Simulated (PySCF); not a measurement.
C3H7BN2. Atoms are numbered in the order given.

```xyz
13

C     -0.1166    -2.7061     0.0000
C      0.4155    -1.5090     0.0000
C      0.8917    -0.2881     0.0000
B     -0.0354     0.9920     0.0000
N      0.5848     2.2652     0.0000
N     -1.4390     0.8307     0.0000
H     -0.3384    -3.2288    -0.9367
H     -0.3384    -3.2288     0.9367
H      1.9852    -0.1751     0.0000
H      0.0802     3.1398     0.0000
H      1.5873     2.3771     0.0000
H     -1.8613    -0.0871     0.0000
H     -2.1017     1.5915     0.0000
```

Geometry: PBE0-D3(BJ)/def2-SVP. This is a generated structure with no PubChem entry under its InChIKey; it may be hypothetical. One conformer was computed; it need not be the lowest.

Method: PBE/def2-TZVP in PySCF.

Atomic charges (e):

```
atom  Mulliken  meta-Löwdin
----  --------  -----------
C1           …        -0.34
C2           …         0.06
C3       -0.25        -0.26
B4           …         0.15
N5       -0.49        -0.48
N6       -0.49        -0.48
H7        0.14         0.14
H8        0.14         0.14
H9           …         0.14
H10       0.21         0.23
H11       0.22         0.24
H12       0.23         0.24
H13       0.21         0.23
```

**Question.** Fill in the missing entries. (An estimate is asked for; the answer gives what the named calculation found.)

**Answer.** 
- C1, Mulliken: -0.32
- C2, Mulliken: 0.01
- B4, Mulliken: 0.30
- H9, Mulliken: 0.10

Computed Mayer and Wiberg (Löwdin basis) orders of the bonds:
| bond | Mayer | Wiberg |
|---|---|---|
| C1–C2 | 1.93 | 2.16 |
| C2–C3 | 1.96 | 1.99 |
| C3–B4 | 0.95 | 1.12 |
| B4–N5 | 1.25 | 1.75 |
| B4–N6 | 1.30 | 1.76 |
| C1–H7 | 0.93 | 0.87 |
| C1–H8 | 0.93 | 0.87 |
| C3–H9 | 0.90 | 0.77 |
| N5–H10 | 0.92 | 0.91 |
| N5–H11 | 0.92 | 0.90 |
| N6–H12 | 0.91 | 0.89 |
| N6–H13 | 0.92 | 0.91 |
